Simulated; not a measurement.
Species: H$_{4}$OSi$_{2}$, SMILES `O=[SiH][SiH3]` (charge 0, multiplicity 1).

Problem. Give a relaxed geometry from B3LYP-D3(BJ)/def2-TZVP.

Solution. One answer among several that fit: the end point of this relaxation (other conformers can exist; outside a Z-matrix the atoms follow the SMILES, hydrogens last).
Bond lengths (Å): O1–Si2 1.525, Si2–Si3 2.354, Si2–H4 1.492, Si3–H5 1.483, Si3–H6 1.483, Si3–H7 1.477. Bond angles (°): O1–Si2–Si3 123.7, O1–Si2–H4 121.9, Si3–Si2–H4 114.4, Si2–Si3–H5 108.3, Si2–Si3–H6 108.3, Si2–Si3–H7 109.9, H5–Si3–H6 108.7, H5–Si3–H7 110.8, H6–Si3–H7 110.8.
